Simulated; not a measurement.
Input:
A basis named .json is the Basis Set Exchange file of that set.

Input:
```yaml
crystal:
  periodic: [false, false, false]
  atoms:
    - {symbol: C, position_ang: [-0.18626734, -1.01819829, 0.69076495]}
    - {symbol: C, position_ang: [0.37705736, 0.03734785, 0.14778293]}
    - {symbol: O, position_ang: [-0.06247492, 0.87755403, -0.78775978]}
    - {symbol: H, position_ang: [-1.23594206, -1.24403079, 0.51478391]}
    - {symbol: H, position_ang: [0.37796789, -1.67190592, 1.33931723]}
    - {symbol: H, position_ang: [0.21303349, 1.78060702, -0.58331023]}
basis:
  gaussian:
    orbitals: cc-pVTZ
    fitting: {mean_field: def2-universal-jkfit, correlation: cc-pVTZ-RIFIT.json}
magnetization: {spin_polarized: true, initial_magnetization: 1}
correlation: {method: mp2, electrons: outside_noble_gas}
```

Question: What final total energy does it print?

Answer: -152.83465 Eh (RI-MP2/cc-pVTZ). The basis has 132 functions.

It need not be the lowest isomer of its formula.

The determinant is spin-contaminated: <S^2> is 0.90 against 0.75 for a pure state.
